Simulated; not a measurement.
A correction line for wB97M-V/def2-TZVPP: vertical ionisation energy

The vertical ionisation energy (cation less neutral) in eV of 6 molecular compounds of Zr: x at wB97M-V/def2-TZVPP, y at CCSD(T)/def2-TZVPP. Shapes, held fixed at every level: PBE0-D4/def2-TZVP. Flexible molecules stand in one conformer, not always the lowest. Programs: an electronic-structure code.

| molecule | x (eV) | y (eV) |
| --- | --- | --- |
| C3H9Cl2NOZr (SMILES CC[N](C)[Zr]([OH])([Cl])[Cl]) | 8.72 | 8.78 |
| Zr(NH2)4 | 8.97 | 8.94 |
| CH5ClFNOZr (SMILES C[NH][Zr]([OH])([F])[Cl]) | 9.27 | 9.30 |
| C2H6Cl2OZr (SMILES C[O][Zr]([CH3])([Cl])[Cl]) | 10.07 | 9.93 |
| C3H5FO2Zr (SMILES C#[C][Zr]([OH])([F])[O]C) | 10.08 | ? |
| C6H4OZr (SMILES C#[C][Zr]([OH])([C]#C)[C]#C) | 10.16 | 10.34 |

Q: Fit y = c + s·x to the known rows and predict y for C3H5FO2Zr.

A: 
1. Means of the 5 rows: x = 9.4380, y = 9.458.
2. Σ(Δx)² = 1.6835, Σ(Δx·Δy) = 1.6909, so the slope is 1.6909/1.6835 = 1.0044.
3. Intercept: 9.458 − (1.0044) × 9.4380 = -0.022. The largest residual of the fit is 0.16.
4. C3H5FO2Zr: -0.022 + 1.0044 × 10.08 = 10.10 eV.

CCSD(T)/def2-TZVPP gives 10.20 eV, so the prediction is off by -0.10 eV, within the largest residual. Uncorrected, wB97M-V/def2-TZVPP misses C3H5FO2Zr by -0.12 eV, and the other rows by 0.09 on average. The line removes about 15 % of this miss. Left out in turn, the other rows are missed by 0.16 eV on average, worse than no correction. Cations run unrestricted. For atoms past krypton def2 sets carry core potentials with scalar relativity. Outer-core shells of Zr are correlated, in sets that cover them unevenly.

Wall times with 11 to 17 atoms in the input: wB97M-V/def2-TZVPP single point (6 runs), 5.5 to 30 s each on 2 to 4 threads, plus one NVIDIA H100 GPU for 5 of the runs; CCSD(T)/def2-TZVPP single point (6 runs), 6 to 25 s each on one NVIDIA H100 GPU, with 2 to 4 threads. They ran on 2 to 4 threads of AMD EPYC 7R13 (where recorded), plus one NVIDIA H100 GPU for 11 of the runs. This isn't a like-for-like benchmark. Some hosts and some GPUs were shared, so the times are rough. The program was a development build.
